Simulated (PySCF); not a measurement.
Start geometry of `O=S(=O)([O-])c1ccccn1` from GFN2-xTB (Å):
```
atom  x, y, z in Å
O1     2.7052   -1.0106   -1.3409
S2     2.4195   -0.3133   -0.0932
O3     2.8013   -1.0291    1.1176
O4     2.8255    1.0928   -0.0980
C5     0.5917   -0.2200   -0.0240
C6     0.0178    1.0433   -0.0046
C7    -1.3596    1.1511    0.0455
C8    -2.1114   -0.0166    0.0727
C9    -1.4361   -1.2265    0.0476
N10   -0.1172   -1.3316    0.0009
H11    0.6815    1.8923   -0.0292
H12   -1.8476    2.1183    0.0620
H13   -3.1922    0.0136    0.1124
H14   -1.9801   -2.1652    0.0648
```

Problem. What comes out of this run: PBE0-D3(BJ)/def2-SVP geometry optimisation, gas phase in PySCF 2.14.0?

Solution. 
```
atom  x, y, z in Å
O1     2.793   -1.248   -1.282
S2     2.537   -0.501   -0.039
O3     2.802   -1.242    1.207
O4     3.047    0.890   -0.044
C5     0.728   -0.267   -0.033
C6     0.218    1.037   -0.042
C7    -1.161    1.212   -0.038
C8    -1.980    0.083   -0.025
C9    -1.365   -1.170   -0.017
N10   -0.048   -1.348   -0.021
H11    0.937    1.858   -0.051
H12   -1.595    2.216   -0.045
H13   -3.070    0.166   -0.022
H14   -1.979   -2.081   -0.008
```

The energy falls by 1.5 kcal/mol over 11 energy and gradient evaluations, the largest force component goes from 0.0221 to 1.6e-04 Eh/bohr, and the atoms move by 0.025 Å rms after alignment. The bond that changes most is S2–O4 (ends: sulfonyl sulfur; oxygen bonded to S), which lengthens by 0.018 Å. Bonds longer at the end by more than 0.005 Å: 12 of 14; shorter: 1. Rotational constants go from 2802, 861.0, 753.7 to 2743, 860.0, 751.1 MHz. The orientation of the end geometry is arbitrary; only internal coordinates are fixed.

The run used 164 basis functions and 73 SCF cycles in all.

Stationary, but not proved a minimum.

Run time: the PBE0-D3(BJ)/def2-SVP geometry optimisation behind this (14 atoms in its input) took 2.1 min of wall time on one thread (processor not recorded).
